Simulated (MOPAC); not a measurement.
The same groups moved round the core (quinoline boryl). All species are isolated molecules in the gas phase. One relaxed conformer stands for each flexible species; it need not be the lowest. Strings in code marks are SMILES.

Quantity: electronic energy of isomers of C9H8BN relative to `Bc1cnc2ccccc2c1`, in kcal/mol. Semi-empirical values (MOPAC) are differences of heats of formation.

Case: `Bc1cccc2ncccc12`. Geometry of `Bc1cccc2ncccc12` (neutral, multiplicity 1, Å):

```xyz
19

B     -1.3147     2.3921     0.0732
C     -1.0820     0.8725     0.0246
C     -2.2034     0.0377    -0.0113
C     -2.1012    -1.3694    -0.0614
C     -0.8584    -1.9660    -0.0760
C      0.3285    -1.1816    -0.0403
N      1.5206    -1.8391    -0.0558
C      2.6238    -1.1265    -0.0221
C      2.6399     0.2905     0.0291
C      1.4425     0.9714     0.0449
C      0.2215     0.2473     0.0103
H     -2.4487     2.8054     0.0851
H     -0.4162     3.1952     0.0989
H     -3.1952     0.4961    -0.0004
H     -3.0061    -1.9808    -0.0886
H     -0.7356    -3.0501    -0.1146
H      3.5715    -1.6791    -0.0353
H      3.5929     0.8234     0.0555
H      1.4202     2.0607     0.0842
```

Give the electronic energy of isomers of C9H8BN relative to `Bc1cnc2ccccc2c1` at the level PM7 // B3LYP-D3(BJ)/def2-SVP (MOPAC).

1.68 kcal/mol.
